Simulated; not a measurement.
A set of 12 reactions (group exchange), with CCSD(T)/CBS values in kJ/mol:

```json
{"reaction": "`CC(=O)OB(F)F` + CH₄ → `CB(F)OC(C)=O` + H–F", "ΔE": "122.7"}
{"reaction": "`NC[SiH](N)F` + CH₄ → `C[SiH](N)CN` + H–F", "ΔE": "162.3"}
{"reaction": "`C[SiH2][AlH][F]` + `CC(C)Cl` → `[CH3][AlH][SiH2]C` + `CC(F)Cl`", "ΔE": "233.4"}
{"reaction": "`[BH2][GaH][O]CC` + SiH₄ → `[BH2][GaH][SiH3]` + `CCO`", "ΔE": "50.1"}
{"reaction": "`C[SiH2][SnH2][CH3]` + `CCBO` → `CCB(C)O` + `C[SiH2][SnH3]`", "ΔE": "-24.9"}
{"reaction": "`C[Se][AlH][BH]S` + `CC(C)F` → `CC(C)BS` + `C[Se][AlH][F]`", "ΔE": "-257.9"}
{"reaction": "`C[SiH2]C(F)Cl` + BH₃ → `B[SiH2]C(F)Cl` + CH₄", "ΔE": "15.7"}
{"reaction": "`C[SiH2][AlH][F]` + CH₃OH → `C[SiH2][AlH][CH2]O` + H–F", "ΔE": "205.4"}
{"reaction": "`B[O][AlH][CH2]S` + CH₄ → `B[O][AlH][CH3]` + CH₃SH", "ΔE": "2.8"}
{"reaction": "`N[Si](N)([SiH3])Cl` + `N=C(N)F` → `N[Si](N)(N)Cl` + `N=C(F)[SiH3]`", "ΔE": "-63.6"}
{"reaction": "`N[AsH][SiH3]` + `CC` → `CC[AsH]N` + SiH₄", "ΔE": "43.3"}
{"reaction": "`C[Se][AlH][BH]S` + CH₄ → `[CH3][AlH][Se]C` + `BS`", "ΔE": "-9.9"}
```

Computed with an electronic-structure code on PBE0-D4/def2-TZVP structures; ΔE is electronic, products minus reactants. CBS: MP2 limit from def2 TZ/QZ plus the TZ coupled-cluster correction, frozen cores. This one scheme is used for every species. DFT in def2-TZVPP. B3LYP here is the variant with VWN-RPA as its local correlation; programs differ in this. Elements past krypton have def2 core potentials. For As, Ga, Se, Sn outer-core shells are correlated without core-valence functions, which leaves a few kJ/mol of doubt a bond. Scalar relativity is left out up to krypton. One conformer a species, not always the lowest.

Problem. Give the mean, mean absolute and largest difference (level minus CCSD(T)/CBS, kJ/mol) for: PBE-D4, r2SCAN-D4, PBE0-D4, ωB97X-V, ωB97M-V, B2PLYP, PBE, PBE0, B3LYP, SCS-MP2/def2-TZVPP, CCSD(T)/def2-TZVPP, MP2/def2-QZVPP, HF/CBS(def2), MP2/CBS(def2). (Best estimate.)

Solution. The program gave:
```json
{"level": "PBE-D4", "mean": "-0.4", "mean absolute": "12.7", "largest": "30.2"}
{"level": "r2SCAN-D4", "mean": "1.7", "mean absolute": "8.2", "largest": "18.9"}
{"level": "PBE0-D4", "mean": "-0.3", "mean absolute": "10.5", "largest": "27.0"}
{"level": "ωB97X-V", "mean": "1.2", "mean absolute": "5.5", "largest": "-13.4"}
{"level": "ωB97M-V", "mean": "-0.6", "mean absolute": "4.4", "largest": "-13.3"}
{"level": "B2PLYP", "mean": "2.7", "mean absolute": "5.4", "largest": "12.4"}
{"level": "PBE", "mean": "0.0", "mean absolute": "12.6", "largest": "29.9"}
{"level": "PBE0", "mean": "0.0", "mean absolute": "10.3", "largest": "26.5"}
{"level": "B3LYP", "mean": "3.0", "mean absolute": "9.0", "largest": "15.5"}
{"level": "SCS-MP2/def2-TZVPP", "mean": "2.1", "mean absolute": "5.8", "largest": "14.2"}
{"level": "CCSD(T)/def2-TZVPP", "mean": "0.4", "mean absolute": "2.5", "largest": "5.5"}
{"level": "MP2/def2-QZVPP", "mean": "0.4", "mean absolute": "5.3", "largest": "-18.5"}
{"level": "HF/CBS(def2)", "mean": "6.7", "mean absolute": "10.7", "largest": "28.4"}
{"level": "MP2/CBS(def2)", "mean": "0.1", "mean absolute": "5.4", "largest": "-18.9"}
```

The largest T1 diagnostic in the set is 0.015, for `BS` (customary mark 0.02).

CCSD(T)/CBS is a level of theory with its own doubt, and the functionals carry their triple-zeta basis error, so these figures describe this set and don't rank the functionals.

Wall-clock times of runs on species here (2 to 15 atoms): PBE-D4/def2-TZVPP single point (39 runs), 0.2 to 7.5 s each on 2 to 4 threads, plus one NVIDIA H100 GPU for 3 of the runs; r2SCAN-D4/def2-TZVPP single point (39 runs), 0.5 to 8.6 s each on 2 to 4 threads, plus one NVIDIA H100 GPU for 3 of the runs; wB97X-V/def2-TZVPP single point (39 runs), 0.4 to 15 s each on 2 to 4 threads, plus one NVIDIA H100 GPU for 3 of the runs; CCSD(T)/def2-QZVPP single point (8 runs), 0.75 s to 4.8 min each on 2 to 4 threads; PBE0-D4/def2-TZVP relaxation (39 runs), 0.76 s to 2.2 min each on 2 to 4 threads, plus one NVIDIA H100 GPU for 3 of the runs; PBE0-D4/def2-TZVP vibrational analysis (29 runs), 1.2 s to 4 min each on 2 to 4 threads. They ran on various AMD EPYC, Arm Neoverse and Intel Xeon processors (where recorded). Some hosts and some GPUs were shared, so the times are rough. The program was a development build.
